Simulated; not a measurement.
Geometry optimisation, RKS PBE0-D4/def2-SVP.

The input (input.yaml):

```yaml
crystal:
  periodic: [false, false, false]
  atoms:
    - { symbol: C, position_ang: [-1.1237, 1.5595, 1.0782] }
    - { symbol: "N", position_ang: [-0.9724, 0.4, 1.464] }
    - { symbol: Sn, position_ang: [0.3886, -0.7892, 0.5339] }
    - { symbol: C, position_ang: [-0.0142, -0.9926, -1.5263] }
    - { symbol: O, position_ang: [2.2118, 0.0396, 0.6815] }
    - { symbol: H, position_ang: [-1.69649, 0.48608, 2.20554] }
    - { symbol: H, position_ang: [-0.585, 2.0181, 0.2366] }
    - { symbol: H, position_ang: [0.4805, -2.3477, 1.3065] }
    - { symbol: H, position_ang: [-1.0871, -1.4524, -1.5678] }
    - { symbol: H, position_ang: [-0.0994, -0.0019, -1.9791] }
    - { symbol: H, position_ang: [0.6543, -1.645, -2.0034] }
    - { symbol: H, position_ang: [2.1364, 0.9213, 0.2456] }
basis:
  gaussian: { orbitals: def2-SVP }
hamiltonian:
  xc: pbe0
  dispersion: d4
relax:
  f_tol: 0.02
  max_steps: 50
```

Launched with:

```bash
$ dft run input.yaml --threads 2 --pin off --max-ram 3072MiB --backend cpu --events-out ev --progress --plain --runs-dir out
```

Task: Where does it end, and by what steps?

Result: The run converged. The force dipped under the threshold on the way, but the program's further checks kept it going. After 22 steps the energy has fallen by 1.433 eV; H7 moved furthest, 1.21 Å.

```
step  energy less start (eV)  largest force component (eV/Å)  accepted
   0                  0.0000                           7.224       yes
   1                 -1.0381                           1.578       yes
   2                 -1.2521                           1.011       yes
   3                 -1.3440                           0.795       yes
   4                 -1.3558                           0.457       yes
   5                 -1.3800                           0.267       yes
   6                 -1.3899                           0.445       yes
   7                 -1.4012                           0.074       yes
   8                 -1.4071                           0.073       yes
   9                 -1.4109                           0.264       yes
  10                 -1.4105                           0.536        no
  11                 -1.4174                           0.111       yes
  12                 -1.4222                           0.034       yes
  13                 -1.4251                           0.242       yes
  14                 -1.4265                           0.193       yes
  15                 -1.4295                           0.140       yes
  16                 -1.4310                           0.035       yes
  17                 -1.4318                           0.070       yes
  18                 -1.4320                           0.117       yes
  19                 -1.4325                           0.098       yes
  20                 -1.4328                           0.016       yes
  21                 -1.4329                           0.009       yes
  22                 -1.4329                           0.013       yes
```

```xyz
12
Properties=species:S:1:pos:R:3
C -1.554 1.612 0.832
N -0.795 0.719 1.410
Sn 0.381 -0.842 0.557
C -0.063 -0.820 -1.533
O 2.283 -0.400 0.926
H -0.751 0.783 2.429
H -1.512 1.432 -0.275
H 0.163 -2.298 1.429
H -0.792 -1.607 -1.771
H -0.481 0.157 -1.814
H 0.865 -0.999 -2.093
H 2.548 0.459 0.578
```

Whether the end is a true minimum wasn't checked by a vibrational analysis.

Time of the run: 71 s on 2 threads of AMD EPYC 7R13 Processor (Zen 3), with other jobs on the host, peak memory 0.33 GiB.
